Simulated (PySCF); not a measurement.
From a computed spectrum to the compound

A species of 3 atoms with charge 3 has these harmonic modes (PBE0, small Gaussian bases with core potentials, PySCF 2.14.0):

| cm⁻¹ | km/mol | symmetry |
| --- | --- | --- |
| 248 | 16.3 | σ+ |
| 256 | 0.0 | π |
| 256 | 0.0 | π |
| 2410 | 0.7 | σ+ |

Problem. Which species is it, and in which structure?

Solution. [Pr(CO)]3+ (singlet in the valence; each metal's 4f electrons, 2 of them, lie in its core potential, out of spins and levels):
```xyz
3

Pr    0.0000    0.0000   -0.5511
C     0.0000    0.0000    2.1387
O     0.0000    0.0000    3.2502
```
Ideal gas at 298.15 K and 1 bar: S = 279.0 J/(mol K), Cp = 51.2 J/(mol K), H − H(0 K) = 12.5 kJ/mol (rigid rotor, harmonic modes, spin degeneracy alone, that of the 4f electrons in the core included). An lcecp potential fixes the number of 4f electrons, so in runs with it no electron can move into or out of that shell.
 This is one of several that fit.
